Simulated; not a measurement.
Results of a calculation; reference values are marked as such.
Exchange energies: the exact (Fock) value of the Kohn-Sham orbitals and density-functional approximations, as 100 (|E| - |E exact|)/|E exact|, negative where the magnitude is too small. Species: Be2+ [He]; Mc [Rn] 5f14 6d10 7s2 7p3; Ca [Ar] 4s2. Code: a radial shooting solver on a logarithmic mesh with Libxc functionals. Model: non-relativistic Kohn-Sham, PBE, spin-polarised, spherical densities, point nucleus. Every spin shell is full or empty, so the densities are truly spherical. Functionals are evaluated on that one density, not self-consistently.

functional           Be2+        Mc        Ca
exact (hartree)  -2.26464  -620.459  -35.1892
LDA                -14.00     -3.26     -7.36
B88                 -0.40     +0.01     +0.02
PBE                 -1.58     -0.36     -0.48
PBEsol              -5.95     -1.59     -3.25
RPBE                +0.12     -0.28     -0.02
OPTX                -0.25     +2.26     +0.16
AM05               -10.78     -3.12     -6.54
SOGGA               -6.17     -1.59     -3.29
TASK                +0.26     -1.61     -3.08

Run times: 3 timed runs behind this took 0.06 to 0.34 s of wall time each, on one thread (processor not recorded).
